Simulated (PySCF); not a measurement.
CH4N, charge -1, singlet, at the geometry optimised at the base level (a state made from the parent by changing its charge); PySCF with HF/def2-TZVP, frequencies.

Input for PySCF:
```python
from pyscf import gto, scf
from pyscf.hessian import thermo

mol = gto.M(
    atom='''
C    -0.560456    0.155005    0.132234
N     0.721771   -0.307481   -0.247299
H    -0.831594    0.174956    1.238900
H    -1.350095   -0.495984   -0.302119
H    -0.886717    1.197278   -0.193100
H     1.378746    0.346091    0.194005
''',
    basis='def2-tzvp',
    charge=-1,
    spin=0,
    verbose=3,
)

mf = scf.RHF(mol)
mf.kernel()
hess = mf.Hessian().kernel()
freq = thermo.harmonic_analysis(mf.mol, hess)
print('frequencies / cm-1', freq['freq_wavenumber'].round(1))
th = thermo.thermo(mf, freq['freq_au'], 298.15, 101325)
thermo.dump_thermo(mf.mol, th)
```

What the program printed (banner, timings and long lists left out):

```
converged SCF energy = -94.5742833109522
frequencies / cm-1 [ 550.  1107.3 1130.  1218.6 1489.5 1557.6 1571.7 1607.3 2477.3 2611.5
 2880.7 3319.1]
temperature 298.1500 [K]
pressure 101325.00 [Pa]
Rotational constants [GHz] 125.95625 25.35780 24.27529
Symmetry number 1
Zero-point energy (ZPE) 0.04903 [Eh]   128722.120 [J/mol]
                           tot       elec      trans        rot        vib
Entropy [J/mol/K]       233.623      0.000    151.185     79.358      3.080
Cv [J/mol/K]             33.786      0.000     12.472     12.472      8.842
Cp [J/mol/K]             42.100      0.000     20.786     12.472      8.842
Internal energy [J/mol]                      3718.434   3718.434 129424.426
Internal energy [Eh]   -94.52216  -94.57428
Enthalpy [J/mol]                             6197.391   3718.434 129424.426
Enthalpy [Eh]          -94.52121
Gibbs free energy [J/mol]                  -38878.498 -19942.180 128506.246
Gibbs free energy [Eh] -94.54774
```
